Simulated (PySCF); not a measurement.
HO4S, charge +1, singlet, geometry from GFN2-xTB of the parent state (a state made from the parent by changing its charge); B3LYP/STO-3G (PySCF).

PySCF was given this input:
```python
from pyscf import gto, scf, dft

mol = gto.Mole()
mol.atom = '''
    O    -0.62050133    1.34233342   -0.06705270
    S    -0.13544151   -0.02776763    0.02131746
    O     0.02178019   -0.49165105    1.39326587
    O    -0.77967893   -0.96380427   -0.87265814
    O     1.43686759    0.08496572   -0.51912808
    H     1.69932377    0.66953173    0.18350485
'''
mol.basis = 'sto-3g'
mol.charge = 1
mol.verbose = 4
mol.build()

mf = dft.RKS(mol)
mf.xc = 'b3lyp'
mf.kernel()
```

It wrote (shortened):

```
PySCF version 2.14.0

[INPUT] verbose = 4
[INPUT] num. atoms = 6
[INPUT] num. electrons = 48
[INPUT] charge = 1
[INPUT] spin (= nelec alpha-beta = 2S) = 0
[INPUT] symmetry False subgroup None
[INPUT] Mole.unit = angstrom
[INPUT] Symbol           X                Y                Z      unit          X                Y                Z       unit  Magmom
[...]
nuclear repulsion = 277.037210489406
number of shells = 18
number of NR pGTOs = 90
number of NR cGTOs = 30
basis = sto-3g
ecp = {}

******** <class 'pyscf.dft.rks.RKS'> ********
method = RKS
initial guess = minao
damping factor = 0
level_shift factor = 0
DIIS = <class 'pyscf.scf.diis.CDIIS'>
diis_start_cycle = 1
diis_space = 8
diis_damp = 0
SCF conv_tol = 1e-09
SCF conv_tol_grad = None
SCF max_cycles = 50
direct_scf = True
direct_scf_tol = 1e-13
XC library pyscf.dft.libxc version 7.1.2
    S. Lehtola, C. Steigemann, M. J. T. Oliveira, and M. A. L. Marques,  SoftwareX 7, 1–5 (2018)
XC functionals = b3lyp
    P. J. Stephens, F. J. Devlin, C. F. Chabalowski, and M. J. Frisch,  J. Phys. Chem. 98, 11623 (1994)
radial grids:
    Treutler-Ahlrichs [JCP 102, 346 (1995); DOI:10.1063/1.469408] (M4) radial grids

becke partition: Becke, JCP 88, 2547 (1988); DOI:10.1063/1.454033
pruning grids: <function nwchem_prune>
grids dens level: 3
symmetrized grids: False
atomic radii adjust function: <function treutler_atomic_radii_adjust>
small_rho_cutoff = 0
Set gradient conv threshold to 3.16228e-05
Initial guess from minao.
tot grids = 85016
init E= -692.365927360092
[...]
cycle= 1 E= -689.797445367408  delta_E= 2.57  |g|= 1.05  |ddm|= 3.97
[...]
cycle= 2 E= -688.032364409965  delta_E= 1.77  |g|= 2.51  |ddm|= 5.05
[...]
cycle= 3 E= -689.523472071721  delta_E= -1.49  |g|= 1.42  |ddm|= 4.12
[...]
cycle= 4 E= -689.724654041046  delta_E= -0.201  |g|= 1.17  |ddm|= 2.82
[...]
cycle= 5 E= -689.602575401759  delta_E= 0.122  |g|= 1.28  |ddm|= 2.88
[...]
cycle= 6 E= -690.167824436571  delta_E= -0.565  |g|= 0.296  |ddm|= 2.45
[...]
cycle= 7 E= -690.19328942864  delta_E= -0.0255  |g|= 0.184  |ddm|= 0.637
[...]
cycle= 8 E= -690.191343707786  delta_E= 0.00195  |g|= 0.202  |ddm|= 0.434
[...]
cycle= 9 E= -690.203770539884  delta_E= -0.0124  |g|= 0.0342  |ddm|= 0.27
[...]
cycle= 10 E= -690.203809660235  delta_E= -3.91e-05  |g|= 0.0356  |ddm|= 0.0749
[...]
cycle= 11 E= -690.203811534831  delta_E= -1.87e-06  |g|= 0.0355  |ddm|= 0.00134
[...]
cycle= 12 E= -690.203625705811  delta_E= 0.000186  |g|= 0.0413  |ddm|= 0.0259
[...]
cycle= 13 E= -690.204314962975  delta_E= -0.000689  |g|= 0.00455  |ddm|= 0.137
[...]
cycle= 14 E= -690.204321108926  delta_E= -6.15e-06  |g|= 0.00105  |ddm|= 0.0102
[...]
cycle= 15 E= -690.204321476338  delta_E= -3.67e-07  |g|= 0.000663  |ddm|= 0.00282
[...]
cycle= 16 E= -690.204321800323  delta_E= -3.24e-07  |g|= 0.000126  |ddm|= 0.0052
[...]
cycle= 17 E= -690.20432181084  delta_E= -1.05e-08  |g|= 1.45e-05  |ddm|= 0.000826
[...]
cycle= 18 E= -690.204321812652  delta_E= -1.81e-09  |g|= 1.19e-05  |ddm|= 0.000311
[...]
cycle= 19 E= -690.204321814389  delta_E= -1.74e-09  |g|= 2.37e-05  |ddm|= 0.000589
[...]
cycle= 20 E= -690.204321814831  delta_E= -4.42e-10  |g|= 6.25e-06  |ddm|= 0.000268
[...]
Extra cycle  E= -690.204321814065  delta_E= 7.66e-10  |g|= 4.91e-05  |ddm|= 7.7e-05
converged SCF energy = -690.204321814065
```
